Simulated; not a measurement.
Starting geometry of a relaxation: WH5, start shape: pentagonal planar.

```xyz
6

W      0.0000     0.0000     0.0000
H      1.9618     0.0000     0.0000
H      0.6062     1.8657     0.0000
H     -1.5871     1.1531     0.0000
H     -1.5871    -1.1531     0.0000
H      0.6062    -1.8657     0.0000
```
Charge 0, spin multiplicity 2.

Q: What does the optimisation end at, by CCSD(T)/def2-TZVP with def2 ECPs, unrestricted, no frozen orbitals as run?

A: After 4 energy evaluations the energy has fallen by 27.4 kcal/mol and the intended bonds are there, in a shape that is pentagonal planar. The end point (D5h): saddle of order 3, 1417i, 1207i, 1207i cm⁻¹. The lowest imaginary mode moves mainly H2, H3, H4, H5, H6. The symmetry of the start probably held the run here.
Followed downhill from there, the structure relaxes by a further 51.3 kcal/mol and now the bonds are those of the previous point, in a shape that is five-coordinate with largest angles of 120° and 120° (now against before: H–W 1.68 against 1.76 Å; sorted bond angles differing by up to 24°). The end point (C5v): minimum.

Final distances W1–H2 1.684 Å, W1–H3 1.684 Å, W1–H4 1.684 Å, W1–H5 1.684 Å, W1–H6 1.684 Å; angles at W1 65, 65, 65, 65, 65, 120, 120, 120, 120, 120°.

Another start of this set ends 11.4 kcal/mol lower at this level (five-coordinate with largest angles of 124° and 122°; that end against this one: sorted bond angles differing by up to 39°; C2v). At the end point <S²> of the reference = 0.78. Frozen orbitals beyond the core potentials: 0. Spin–orbit coupling is left out, which matters for heavy atoms. The multiplicity was held at 2; other spin states were not compared, and one may lie lower. Bonds are judged by distance (1.2 times the sum of covalent radii, 1.32 for bridging hydrogen, 1.5 where pieces are held stiffly; atoms across a flat four-ring of two O, N, S or halogen bridges, and doubly bridged s-block atoms, are not joined).
